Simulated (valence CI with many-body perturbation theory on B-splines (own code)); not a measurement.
E1 transitions of Sg24+

Level of theory: relativistic CI+MBPT: four valence electrons over a frozen Dirac-Fock core [Xe] 4f14 5d10, a basis of 7 s, 7 p, 7 d, 7 f, 4 g, 2 h functions for each j, with the one-electron correlation potential Σ1 (screened to all orders), the two-electron term Σ2, the three-electron term Σ3, Breit, model QED; selected single and double excitations, second order for the rest, scaled by the run's own slope (own B-spline code, finite nucleus).

No measured levels were compared; by estimate terms of the open shell hold to a few per cent of their energy, and close levels can change places; configurations with another count of f electrons can be misplaced by thousands of cm⁻¹. The start configuration was taken from a lighter ion of the sequence.

Lines 1 to 50 of 536 in falling wavelength, among levels below 323590 cm⁻¹, chosen from the strongest by gf and those to the six lowest levels. Wavelengths and rates use the calculated energies, so an error of 2000 cm⁻¹ moves a line at 358.9 nm by 7.2 % and its rate by three times that or more. Electric multipoles are in the length gauge, E1 and E2 with the static RPA response of the core. Weak lines are less certain than strong ones. Lines between different terms over intervals too small for the method are left out, as are lines whose strength nearly cancels. Where a level lies close to another of its J and parity, the split of strength between their lines is uncertain. The highest levels of a list are the least certain.

Levels are named by their leading jj configuration (3d3/2^4 stands for four electrons in 3d with j = 3/2), which in mixed levels can hold well under half, so a name can repeat and another be missing. Letters in brackets count levels of one name in rising energy.

| λ vac (nm) | Upper | Lower | A (s⁻¹) | log gf | Branch % |
| --- | --- | --- | --- | --- | --- |
| 358.9 | (5f5/2^2 5f7/2^2) J=8 [b] | (5f7/2^3 6s) J=7 | 4.10e+03 | -3.87 | 2.1 |
| 300.6 | (5f5/2^3 5f7/2) J=8 | (5f5/2 5f7/2^2 6s) J=8 [a] | 5.60e+03 | -3.89 | 8.2 |
| 294.7 | (5f5/2 5f7/2^2 6s) J=7 [a] | (5f7/2^2 6s^2) J=6 | 1.14e+04 | -3.65 | 48.6 |
| 268.3 | (5f5/2^2 5f7/2 6s) J=6 [a] | (5f5/2 5f7/2 6s^2) J=5 | 9.19e+02 | -4.89 | 40.0 |
| 265.0 | (5f5/2^3 6s) J=4 | (5f5/2^2 6s^2) J=4 | 3.96e+03 | -4.43 | 100.0 |
| 255.8 | (5f5/2 5f7/2^3) J=3 [b] | (5f5/2 5f7/2^2 6s) J=2 [e] | 2.18e+04 | -3.82 | 1.0 |
| 251.3 | (5f5/2^2 5f7/2^2) J=4 [g] | (5f7/2^3 6s) J=3 [b] | 1.18e+04 | -4.00 | 0.2 |
| 248.2 | (5f5/2^2 5f7/2^2) J=4 [d] | (5f5/2 5f7/2^2 6s) J=5 [e] | 1.28e+04 | -3.97 | 0.7 |
| 238.0 | (5f5/2^2 6s 6p1/2) J=3 | (5f5/2 6s^2 6p1/2) J=2 | 2.71e+04 | -3.79 | 0.0 |
| 224.2 | (5f5/2^2 5f7/2^2) J=4 [c] | (5f5/2 5f7/2^2 6s) J=3 [d] | 2.86e+04 | -3.71 | 2.8 |
| 215.9 | (5f5/2^3 5f7/2) J=3 [a] | (5f5/2^2 5f7/2 6s) J=3 [d] | 4.69e+04 | -3.64 | 22.5 |
| 215.1 | (5f5/2^2 5f7/2^2) J=9 | (5f5/2 5f7/2^2 6s) J=8 [b] | 1.95e+04 | -3.59 | 30.9 |
| 214.7 | (5f5/2^2 5f7/2^2) J=2 [d] | (5f5/2 5f7/2^2 6s) J=2 [d] | 3.02e+04 | -3.98 | 1.4 |
| 211.7 | (5f5/2^2 5f7/2^2) J=4 [d] | (5f5/2 5f7/2^2 6s) J=3 [d] | 1.73e+04 | -3.98 | 1.0 |
| 211.6 | (5f5/2^2 5f7/2^2) J=8 [b] | (5f5/2 5f7/2^2 6s) J=8 [b] | 2.15e+04 | -3.61 | 10.9 |
| 211.1 | (5f5/2^3 5f7/2) J=4 [c] | (5f5/2 5f7/2^2 6s) J=5 [c] | 1.74e+04 | -3.98 | 2.1 |
| 206.0 | (5f5/2^3 6s) J=5 | (5f5/2^2 6s^2) J=4 | 2.24e+03 | -4.81 | 97.6 |
| 201.2 | (5f5/2^2 5f7/2^2) J=4 [c] | (5f5/2 5f7/2^2 6s) J=4 [e] | 2.56e+04 | -3.85 | 2.5 |
| 201.1 | (5f5/2 5f7/2^2 6s) J=6 [b] | (5f7/2^2 6s^2) J=6 | 1.58e+04 | -3.90 | 32.7 |
| 200.0 | (5f5/2^3 6s) J=1 | (5f5/2^2 6s^2) J=2 | 7.69e+04 | -3.86 | 99.9 |
| 196.8 | (5f5/2^2 5f7/2^2) J=2 [f] | (5f7/2^3 6s) J=2 [b] | 5.41e+04 | -3.80 | 1.2 |
| 191.8 | (5f5/2 5f7/2^3) J=3 [d] | (5f7/2^3 6s) J=3 [b] | 4.51e+04 | -3.76 | 1.2 |
| 186.1 | (5f5/2^2 6s 6p1/2) J=3 | (5f5/2 6s^2 6p1/2) J=3 | 9.79e+04 | -3.45 | 0.0 |
| 185.8 | (5f5/2^2 5f7/2^2) J=9 | (5f5/2 5f7/2^2 6s) J=9 | 2.57e+04 | -3.60 | 40.6 |
| 183.5 | (5f5/2 5f7/2^3) J=6 [a] | (5f7/2^3 6s) J=5 [b] | 1.62e+04 | -3.97 | 1.4 |
| 183.2 | (5f5/2^3 6s) J=2 [a] | (5f5/2^2 6s^2) J=2 | 6.48e+04 | -3.79 | 99.6 |
| 183.2 | (5f5/2^2 5f7/2^2) J=8 [b] | (5f5/2 5f7/2^2 6s) J=9 | 1.71e+04 | -3.83 | 8.7 |
| 181.6 | (5f5/2^2 5f7/2 6s) J=6 [c] | (5f5/2 5f7/2 6s^2) J=6 | 5.82e+04 | -3.43 | 39.2 |
| 179.6 | (5f5/2^3 5f7/2) J=3 [b] | (5f5/2^2 5f7/2 6s) J=2 [c] | 4.64e+04 | -3.80 | 12.6 |
| 178.4 | (5f5/2^3 5f7/2) J=8 | (5f5/2^2 5f7/2 6s) J=7 [b] | 2.64e+04 | -3.67 | 38.6 |
| 177.3 | (5f5/2^2 5f7/2 6s) J=5 [b] | (5f5/2 5f7/2 6s^2) J=5 | 5.67e+03 | -4.53 | 21.9 |
| 176.6 | (5f5/2^3 5f7/2) J=5 [b] | (5f5/2^2 5f7/2 6s) J=5 [d] | 4.18e+04 | -3.67 | 9.6 |
| 176.4 | (5f5/2^2 5f7/2^2) J=2 [f] | (5f7/2^3 6s) J=3 [a] | 6.19e+04 | -3.84 | 1.3 |
| 176.3 | (5f5/2^4) J=2 | (5f5/2^3 6s) J=3 | 4.96e+04 | -3.94 | 10.6 |
| 175.2 | (5f5/2^2 5f7/2^2) J=4 [b] | (5f5/2 5f7/2^2 6s) J=4 [d] | 2.88e+04 | -3.92 | 7.4 |
| 174.7 | (5f5/2^2 5f7/2 6s) J=1 [a] | (5f5/2^2 6s^2) J=0 | 1.34e+04 | -4.73 | 8.6 |
| 172.8 | (5f5/2^2 5f7/2^2) J=3 [f] | (5f5/2 5f7/2^2 6s) J=3 [e] | 7.01e+04 | -3.66 | 5.2 |
| 172.6 | (5f5/2^3 5f7/2) J=4 [a] | (5f5/2^2 5f7/2 6s) J=4 [b] | 3.16e+04 | -3.90 | 19.4 |
| 171.2 | (5f5/2 5f7/2^3) J=5 [a] | (5f7/2^3 6s) J=4 [a] | 4.22e+04 | -3.69 | 4.1 |
| 171.0 | (5f5/2^2 5f7/2^2) J=7 [b] | (5f5/2 5f7/2^2 6s) J=6 [d] | 1.94e+04 | -3.89 | 6.2 |
| 169.5 | (5f5/2^3 5f7/2) J=4 [b] | (5f5/2^2 5f7/2 6s) J=4 [d] | 6.50e+04 | -3.60 | 9.4 |
| 161.1 | (5f5/2^3 5f7/2) J=3 [a] | (5f5/2^2 5f7/2 6s) J=4 [c] | 4.03e+04 | -3.96 | 19.3 |
| 158.0 | (5f5/2^2 5f7/2^2) J=4 [b] | (5f5/2 5f7/2^2 6s) J=5 [c] | 7.70e+04 | -3.59 | 19.7 |
| 157.7 | (5f5/2^2 5f7/2 6s) J=5 [d] | (5f5/2 5f7/2 6s^2) J=6 | 5.34e+04 | -3.66 | 32.3 |
| 156.9 | (5f5/2^2 5f7/2^2) J=5 [f] | (5f5/2 5f7/2^2 6s) J=4 [g] | 6.98e+04 | -3.55 | 2.4 |
| 156.8 | (5f5/2 5f7/2^3) J=3 [d] | (5f5/2 5f7/2^2 6s) J=3 [f] | 4.46e+04 | -3.94 | 1.2 |
| 156.3 | (5f5/2^2 5f7/2^2) J=5 [b] | (5f5/2 5f7/2^2 6s) J=4 [b] | 2.88e+04 | -3.94 | 6.0 |
| 156.1 | (5f5/2^3 5f7/2) J=3 [a] | (5f5/2^2 5f7/2 6s) J=2 [b] | 4.67e+04 | -3.92 | 22.4 |
| 155.3 | (5f5/2^2 5f7/2 6s) J=6 [b] | (5f5/2 5f7/2 6s^2) J=5 | 1.40e+04 | -4.18 | 96.9 |
| 155.3 | (5f5/2^2 5f7/2 6s) J=4 [b] | (5f5/2 5f7/2 6s^2) J=5 | 2.54e+03 | -5.08 | 3.5 |

**Question.** How does gf follow from A for the line at 178.4 nm?

**Answer.** gf = 1.4992 × (2J+1)_upper × A / σ², with σ = 56059 cm⁻¹ and 2J+1 = 17: gf = 0.000214.

Timing: the calculation behind this needed 4.5 min of wall time on one thread of Intel Xeon at 2.3 GHz. The host was shared with other jobs, which can slow a run.
